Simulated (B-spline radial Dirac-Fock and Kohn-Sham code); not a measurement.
# How the settings move the core levels of Po⁴⁺

ΔSCF core binding energies without Breit or QED terms, calculated with an atomic code on a B-spline grid. Keys: rel is the Hamiltonian (dirac, or spin-free x2c and nr, where L3 and M5 stand for the whole 2p and 3d shells), method is hf or an exchange,correlation pair (spin-unpolarised, also for the hole states), nuc the nuclear model, radius_factor scales its radius, rmax is the box in bohr, h the logarithmic mesh step, order the B-spline order, points the quadrature points per cell, c_factor scales the speed of light, and damp, ndamp, maxit and tol steer the iteration. The run stops when the commutator error falls below 10·tol·max(1, Z/10), or the numerical noise floor, and the energy has settled to about 1e-8 Ha; the virial ratio is −V/T.

Base input:

```json
{"items": [{"Z": 84, "q": 4, "cfg": [[1, 0, 2], [2, 0, 2], [2, 1, 6], [3, 0, 2], [3, 1, 6], [3, 2, 10], [4, 0, 2], [4, 1, 6], [4, 2, 10], [4, 3, 14], [5, 0, 2], [5, 1, 6], [5, 2, 10], [6, 0, 2]], "A": 209, "rrms": 5.5628, "do": "settings", "holes": ["K", "L3", "M5"],
  "settings": [{"rel": "dirac", "method": "hf", "nuc": "fermi", "radius_factor": 1.0, "rmax": 45.0, "h": 0.3, "order": 8, "points": 10, "c_factor": 1.0, "maxit": 60, "damp": 0.5, "ndamp": 3, "tol": 1e-08}]}]}
```

The ground state converged in 10 iterations, with total energy -22227.78072 Ha, virial ratio 1.85258 and highest orbital energy -57.02 eV. ΔSCF binding energies: K (1s) 93682.8 eV, L3 (2p3/2) 13903.6 eV, M5 (3d5/2) 2735.5 eV.

Changes from the base run:

```tsv
changed setting	Δ total energy (Ha)	Δ K (eV)	Δ L3 (eV)	Δ M5 (eV)	iterations
rel = "nr"; method = "wc,pbe"; c_factor = 100.0	+1551.69816	-10007.52	-155.72	+49.47	10
rel = "nr"	+1554.33879	-10024.62	-104.38	+71.51	10
tol = 0.0001	0.00000	0.00	0.00	0.00	9
method = "wc,pbe"	-7.99350	+56.43	-48.24	-21.16	10
c_factor = 100.0	?	?	?	?	?
rmax = 60.0	0.00000	0.00	0.00	0.00	10
order = 5; c_factor = 100.0; damp = 0.2	+1555.04183	-10033.37	-104.33	+71.51	9
```

Q: What does the change c_factor = 100.0 do?

A: The total energy moves by +1555.02814 Ha and the binding energies by K -10033.38 eV, L3 -104.34 eV, M5 +71.50 eV; the run takes 9 iterations.
